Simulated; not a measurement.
Geometry (Å), basis def2-TZVPD:
```xyz
3

Te     0.00000     0.00000     0.00000
Cl     0.00000     0.00000     2.60951
Cl     0.00000     0.00000    -2.60951
```

Output of a run of the program:

```
WARN dft: RAYON_NUM_THREADS=1 ignored (pool sized by the plan → 1); use --threads N
Functional definition: revPBE
integrals: 0.08 GiB planned
1009 factors; their error is unknown
mean field: 0.60 GiB planned
mean field evaluation 1: about -32339.2296 eV, gradient 1.0e1 eV
mean field evaluation 2: about -32338.0440 eV, gradient 1.7e1 eV
mean field evaluation 4: about -32339.7374 eV, gradient 1.3e0 eV
mean field evaluation 8: about -32339.7498 eV, gradient 5.0e-2 eV
mean field evaluation 16: about -32339.7402 eV, gradient 1.1e-5 eV
mean field -32339.74021999 eV, -1188.4635324215 hartree, gradient 1.1e-5 eV, S^2 0.752819; 1 other end points of the search recorded, 0 dependent functions left out
the calculation of the forces begins
reference -32339.74028702 eV, -1188.4635348848 hartree; 30, 29 occupied and 121, 122 virtual orbitals, 1009 factors
Total energy: -32339.74028702 eV, -1188.4635348848 hartree
Atom 0 at     0.000000     0.000000     0.000000 Å, force    -0.000000     0.000000     0.000000 eV/Å
Atom 1 at     0.000000     0.000000     2.609509 Å, force    -0.000000    -0.000000     0.031026 eV/Å
Atom 2 at    -0.000000    -0.000000    -2.609509 Å, force     0.000000    -0.000000    -0.031026 eV/Å
Dipole moment:    -0.000000     0.000000     0.000000 e Å
```

Task: Write an input that produces this run.

Result: Several could match; the one computed here: 
Input:
```yaml
crystal:
  periodic: [false, false, false]
  atoms:
    - {symbol: Te, position_ang: [0.00000000, 0.00000000, 0.00000000]}
    - {symbol: Cl, position_ang: [0.00000000, 0.00000000, 2.60950906]}
    - {symbol: Cl, position_ang: [-0.00000000, -0.00000000, -2.60950906]}
basis:
  gaussian:
    orbitals: def2-TZVPD
hamiltonian:
  xc: {name: revPBE}
total_charge: -1
magnetization: {spin_polarized: true, initial_magnetization: 1}
output: {forces: true}
```
